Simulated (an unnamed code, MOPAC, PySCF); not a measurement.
Pair of molecules: C2H4 (SMILES C=C) (first 6 atoms) with H4OSi (SMILES O[SiH3]); geometry from B3LYP-D3(BJ)/def2-TZVP.
(charge 0, multiplicity 1):
```xyz
12

C     -0.35516    -0.46886    -0.01820
C      0.46626     0.57046     0.00286
H     -1.16453    -0.53941    -0.73512
H     -0.24692    -1.28368     0.68632
H      1.27205     0.63552     0.72348
H      0.36671     1.39421    -0.69385
O      0.69435    -0.96154     3.16586
Si    -0.31911     0.23148     3.70735
H      1.56616    -1.02987     3.56173
H     -0.42006     0.20039     5.18869
H     -1.63633    -0.04232     3.10533
H      0.15430     1.57815     3.30770
```

| level | interaction energy (meV) | minus MP2/CBS(aug-cc-pV(D+d)Z, aug-cc-pV(T+d)Z) + ΔCCSD(T)/aug-cc-pV(D+d)Z | cost |
|---|---|---|---|
| PM6 | -12.7 | 63.1 | - |
| PM7 | 13.2 | 89.1 | - |
| HF/aug-cc-pV(T+d)Z | 32.5 | 108.4 | - |
| BP86/6-31G* (no counterpoise) | -9.4 | 66.4 | - |
| revPBE/def2-TZVPPD | 51.5 | 127.4 | ×0.9 |
| revPBE-D3(BJ)/def2-TZVPPD | -78.2 | -2.3 | ×0.9 |
| r2SCAN-D4/def2-TZVPPD | -77.3 | -1.5 | ×1 |
| B97M-V/def2-TZVPPD | -76.2 | -0.4 | ×3 |
| B3LYP-D4/def2-TZVPPD | -83.9 | -8.0 | ×1 |
| PBE0/def2-TZVPPD | -21.1 | 54.8 | ×1 |
| PBE0-D3(BJ)/def2-TZVPPD | -84.9 | -9.0 | ×1 |
| BHLYP-D3(BJ)/def2-TZVPPD | -88.6 | -12.7 | ×1 |
| M06-2X/def2-TZVPPD | -86.7 | -10.9 | - |
| CAM-B3LYP/def2-TZVPPD | -16.4 | 59.4 | ×2 |
| wB97X-V/def2-TZVPPD | -77.5 | -1.7 | ×3 |
| B2PLYP-D3(BJ)/def2-TZVPPD | -70.7 | 5.2 | ×2 |
| MP2/6-31G* (no counterpoise) | -92.2 | -16.3 | - |
| MP2/CBS(aug-cc-pV(D+d)Z, aug-cc-pV(T+d)Z) | -77.2 | -1.4 | - |
| CCSD(T)/aug-cc-pV(D+d)Z | -58.1 | 17.8 | ×10 |
| MP2/CBS(aug-cc-pV(D+d)Z, aug-cc-pV(T+d)Z) + ΔCCSD(T)/aug-cc-pV(D+d)Z | -75.9 | 0.0 | ×10 |

 The comparison column counts from a level with limits of its own.

The rows run from -92.2 (MP2/6-31G* (no counterpoise)) to 51.5 meV (revPBE/def2-TZVPPD). The dispersion term adds -129.7 in revPBE-D3(BJ), -63.8 in PBE0-D3(BJ). The 6 functionals in def2-TZVPPD without D3 or D4 span 138.3, from M06-2X to revPBE.

Counterpoise-corrected where a basis set is named; no monomer relaxation. Rows marked so take none.

Correlated levels freeze the cores. CBS(a, b) extrapolates the correlation energy as X⁻³ and adds the Hartree–Fock energy of set b. Rows in 6-31G* carry no dispersion term and start afresh at each structure (6-31G* with six Cartesian d functions). MP2/6-31G* freezes PySCF's default core. The state reached by PM6, PM7 isn't checked; PM7 holds dispersion and hydrogen-bond terms.

Codes used: unnamed code; MOPAC for PM6, PM7 (differences of heats of formation); PySCF for 6-31G* rows, M06-2X, the dispersion terms. Values without a source in brackets are computed.

Costs are rough ratios of core time to PBE/def2-TZVPPD (about 10 s over the structures, on one shared machine); a dash marks a level with no comparable run of its own.
